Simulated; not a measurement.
The lanthanum ion La2+, configuration [Xe] 5d1. Calculated with a radial shooting solver on a logarithmic mesh with Libxc functionals: scalar-relativistic Kohn-Sham, BP86, spin-polarised, spherical densities, finite nucleus; open shells are filled with parallel spins first (spin-orbit coupling, left out, can overturn this in heavy ions); Fermi nuclear charge, rms radius 4.855 fm.

Unscreened Slater integrals over Kohn-Sham orbitals (hartree). They are taken over the spin-up orbitals. Empty in this configuration: 4f.

integral,value
"F0(5d,5d)",0.35181
"F2(5d,5d)",0.18548
"F4(5d,5d)",0.12331
"F0(5d,5p)",0.40483
"F2(5d,5p)",0.19608
"G1(5d,5p)",0.22701
"G3(5d,5p)",0.14081
"F0(5d,5s)",0.41952
"G2(5d,5s)",0.14243
"F0(5d,4d)",0.45730
"F2(5d,4d)",0.089741
"F4(5d,4d)",0.037370
"G0(5d,4d)",0.019531
"G2(5d,4d)",0.023410
"G4(5d,4d)",0.019271
"F0(5d,4f)",0.43728
"F2(5d,4f)",0.13024
"F4(5d,4f)",0.068615
"G1(5d,4f)",0.078833
"G3(5d,4f)",0.059548
"G5(5d,4f)",0.044417
"F0(5p,5p)",0.50188
"F2(5p,5p)",0.27129
"F0(5p,5s)",0.53497
"G1(5p,5s)",0.35875
"F0(5p,4d)",0.62595
"F2(5p,4d)",0.18020
"G1(5p,4d)",0.051732
"G3(5p,4d)",0.050156
"F0(5p,4f)",0.58020
"F2(5p,4f)",0.22377
"G2(5p,4f)",0.13731
"G4(5p,4f)",0.10245
"F0(5s,5s)",0.57780
"F0(5s,4d)",0.70526
"G2(5s,4d)",0.079365
"F0(5s,4f)",0.64281
"G3(5s,4f)",0.14870
"F0(4d,4d)",1.1737
"F2(4d,4d)",0.59782
"F4(4d,4d)",0.39966
"F0(4d,4f)",0.95101
"F2(4d,4f)",0.44015
"F4(4d,4f)",0.27747
"G1(4d,4f)",0.51864
"G3(4d,4f)",0.32108
"G5(4d,4f)",0.22579
"F0(4f,4f)",0.80749
"F2(4f,4f)",0.37160
"F4(4f,4f)",0.23073
"F6(4f,4f)",0.16530

Derived for the open shells (J is the average intra-shell exchange parameter used in DFT+U). 5d: Racah B = F2/49 - 5 F4/441 = 0.002387 hartree, C = 35 F4/441 = 0.009786 hartree, C/B = 4.10, F4/F2 = 0.665, J = (F2 + F4)/14 = 0.02206 hartree.

Time and hardware: the run behind this took 0.2 s on one thread (processor not recorded).
